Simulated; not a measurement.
# Ligand exchange: C2H2Br2 + BH3 → C2H3Br + BH2Br

Species: C2H2Br2 `Br/C=C\Br`, singlet; BH3 (borane) `B`, singlet; C2H3Br (vinyl bromide) `C=CBr`, singlet; BH2Br `BBr`, singlet. The partners trade Br for H: C–Br and B–H bonds give way to C–H and B–Br.

Shapes, held fixed at every level: PBE0-D4/def2-TZVP. Programs: an electronic-structure code. The zero-point and thermal change to 298 K, harmonic and unscaled (PBE0-D4/def2-TZVP), is +7.5 kJ/mol.

(1) Estimate ΔH(298 K) of this reaction.

Results:

(1) The highest level, CCSD(T)/def2-TZVPP, gives ΔH(298 K) = -142.9 kJ/mol; the levels span -145.8 to -138.9. The column of differences is taken from that level and isn't an error. No measured value is set beside it here. Relativity is left out for Br. Outer-core shells of Br are correlated in most correlated rows, in sets that cover them unevenly. Core time is wall time times threads, on shared x86 and Arm servers, and rough.

```json
{"level": "SPW92/def2-TZVPP", "kind": "LDA", "ΔH(298 K) (kJ/mol)": "-145.3", "less CCSD(T)/def2-TZVPP": "-2.4", "core time (sum over the molecules)": "7.5 s"}
{"level": "PBE-D4/def2-TZVPP", "kind": "GGA", "ΔH(298 K) (kJ/mol)": "-141.3", "less CCSD(T)/def2-TZVPP": "+1.6", "core time (sum over the molecules)": "15 s"}
{"level": "r2SCAN-D4/def2-TZVPP", "kind": "meta-GGA", "ΔH(298 K) (kJ/mol)": "-145.8", "less CCSD(T)/def2-TZVPP": "-2.9", "core time (sum over the molecules)": "29 s"}
{"level": "BHLYP-D4/def2-TZVPP", "kind": "global hybrid", "ΔH(298 K) (kJ/mol)": "-142.7", "less CCSD(T)/def2-TZVPP": "+0.2", "core time (sum over the molecules)": "19 s"}
{"level": "wB97M-V/def2-TZVPP", "kind": "range-separated hybrid", "ΔH(298 K) (kJ/mol)": "-143.4", "less CCSD(T)/def2-TZVPP": "-0.5", "core time (sum over the molecules)": "66 s"}
{"level": "wB97X-V/def2-TZVPP", "kind": "range-separated hybrid", "ΔH(298 K) (kJ/mol)": "-140.7", "less CCSD(T)/def2-TZVPP": "+2.2", "core time (sum over the molecules)": "46 s"}
{"level": "MP2/def2-TZVPP", "kind": "perturbation theory", "ΔH(298 K) (kJ/mol)": "-138.9", "less CCSD(T)/def2-TZVPP": "+4.0", "core time (sum over the molecules)": "–"}
{"level": "CCSD(T)/def2-TZVPP", "kind": "coupled cluster or CI", "ΔH(298 K) (kJ/mol)": "-142.9", "less CCSD(T)/def2-TZVPP": "0.0", "core time (sum over the molecules)": "75 s"}
```

Timing: 32 timed runs behind this (inputs of 4 to 6 atoms) needed 0.35 s to 1.9 min of wall time each (median 2.7 s), on 2 to 4 threads of AMD EPYC 7R13 or Arm Neoverse V2 (where recorded), plus one NVIDIA H100 GPU for one of the runs. Among them: PBE-D4/def2-TZVPP single point (4 runs), 0.65 to 3.5 s each on 2 to 4 threads; r2SCAN-D4/def2-TZVPP single point (4 runs), 0.9 to 6.5 s each on 2 to 4 threads; wB97X-V/def2-TZVPP single point (4 runs), 1.3 to 12 s each on 2 to 4 threads; PBE0-D4/def2-TZVP vibrational analysis (4 runs), 3.5 s to 1.9 min each on 2 to 4 threads. Each time covers all that its run computed. Some hosts and some GPUs were shared, so the times are rough. The program was a development build.
